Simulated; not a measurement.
Lv, 116 electrons, occupied as [Rn] 5f14 6d10 7s2 7p4 (a chosen configuration; the ground configuration is not known). Calculated with a radial shooting solver on a logarithmic mesh with Libxc functionals: Dirac Kohn-Sham, LDA (Slater exchange, Perdew-Wang correlation), spin-unpolarised, spherical densities, point nucleus; open shells fill j = l - 1/2 first.

X-ray form factor f0, the Fourier transform of the density (f0(0) = 116):

sin(theta)/lambda (1/angstrom),f0 (electrons)
0.05,114.332
0.1,110.145
0.15,104.828
0.2,99.248
0.25,93.800
0.3,88.658
0.4,79.492
0.5,71.740
0.6,65.146
0.8,54.597
1,46.710
1.25,39.535
1.5,34.288
2,26.507

The run behind this took 0.34 s on one thread of Arm Neoverse N1. The host was shared with other jobs.
